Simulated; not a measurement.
This geometry of C2H7Ga + ClH (12 atoms, charge 0, multiplicity 1) is a first-order saddle point.

Level of theory: RKS PBE0-D4/def2-SVP.

```xyz
12
Properties=species:S:1:pos:R:3
Ga 0.014 0.148 -0.159
H 0.008 -0.026 1.521
C 1.805 -0.042 -0.922
H 2.017 -1.100 -1.142
H 1.881 0.523 -1.864
H 2.571 0.329 -0.227
C -1.787 -0.012 -0.906
H -2.180 -1.026 -0.739
H -2.463 0.702 -0.413
H -1.792 0.188 -1.988
Cl 0.056 2.523 0.951
H 0.030 1.184 1.536
```

Question: Which two structures does it join? (They come from a converged band through this point; their orientation in space is the band's.)

Answer: Bonds broken: Ga1–H2, Cl11–H12. Bonds formed: Ga1–Cl11, H2–H12. C2H7Ga + ClH becomes C2H6ClGa + H2.

Image 0:

```xyz
12
Properties=species:S:1:pos:R:3
Ga 0.009 -0.059 -0.059
H 0.008 -0.296 1.529
C 1.753 -0.077 -0.967
H 2.114 -1.116 -1.054
H 1.692 0.345 -1.981
H 2.506 0.484 -0.394
C -1.743 -0.018 -0.952
H -2.219 -1.011 -0.886
H -2.414 0.698 -0.455
H -1.662 0.254 -2.014
Cl 0.070 2.629 1.066
H 0.046 1.560 1.814
```

Image 6:

```xyz
12
Properties=species:S:1:pos:R:3
Ga 0.023 0.782 -0.593
H 0.005 -0.287 1.848
C 1.790 0.009 -0.916
H 1.762 -1.090 -0.943
H 2.172 0.368 -1.885
H 2.497 0.337 -0.140
C -1.777 0.083 -0.895
H -1.806 -1.016 -0.838
H -2.481 0.505 -0.164
H -2.120 0.380 -1.900
Cl 0.072 2.854 0.101
H 0.022 0.466 1.973
```

Question: How far does it lie above each of them?

Answer: 0.074 eV above the first and 1.177 eV above the second. This is the barrier of this one path; another mechanism may lie lower. The orbitals stay closed-shell, which can raise the energy where a bond breaks towards radicals; this wasn't checked here.

Time of the run: 100 s on 4 threads of Arm Neoverse V1 (shared host), peak memory 0.31 GiB.
